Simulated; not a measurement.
Reactions of `CC#C[O][GeH3]`.

Computed with an electronic-structure code on PBE0-D4/def2-TZVP structures; ΔE is electronic, products minus reactants. CBS: MP2 limit from def2 TZ/QZ plus the TZ coupled-cluster correction, frozen cores. This one scheme is used for every species. Elements past krypton have def2 core potentials. For Ge, Se, Te outer-core shells are correlated without core-valence functions, which leaves a few kJ/mol of doubt a bond. Scalar relativity is left out up to krypton. One conformer a species, not always the lowest.

(1) Order these by ΔE at CCSD(T)/CBS, lowest first. (An estimate is asked.)
A. `CC#C[O][GeH3]` + `CNBF` → `C[N]([GeH3])BF` + `CC#CO`
B. `CC#C[O][GeH3]` + `[SiH3][SeH]` → `[SiH3][Se][GeH3]` + `CC#CO`
C. `CC#C[O][GeH3]` + `[CH3][GeH]([F])[Cl]` → `[F][GeH]([Cl])[GeH3]` + `CC#COC`
D. `CC#C[O][GeH3]` + `CC(=N)F` → `N=[C](F)[GeH3]` + `CC#COC`
E. `CC#C[O][GeH3]` + `O[SiH2]S` → `O[SiH2][S][GeH3]` + `CC#CO`
F. `CC#C[O][GeH3]` + `[GeH3][TeH]` → `[GeH3][Te][GeH3]` + `CC#CO`
G. `CC#C[O][GeH3]` + `CS[SiH](F)Cl` → `F[SiH](Cl)[S][GeH3]` + `CC#COC`

Largest T1 diagnostic: 0.013, for `N=[C](F)[GeH3]`.

## Answers

(1) F (-35.9 kJ/mol), B (-27.7 kJ/mol), E (-11.9 kJ/mol), G (+15.0 kJ/mol), A (+33.4 kJ/mol), C (+95.8 kJ/mol), D (+123.0 kJ/mol).

Wall-clock times of runs on species here (6 to 12 atoms): PBE0-D4/def2-TZVP relaxation (17 runs), 6.5 to 82 s each; PBE0-D4/def2-TZVP vibrational analysis (14 runs), 33 s to 3 min each. They ran on 2 to 4 threads of various AMD EPYC, Arm Neoverse and Intel Xeon processors (where recorded). Some hosts were shared with other jobs. The program was a development build.
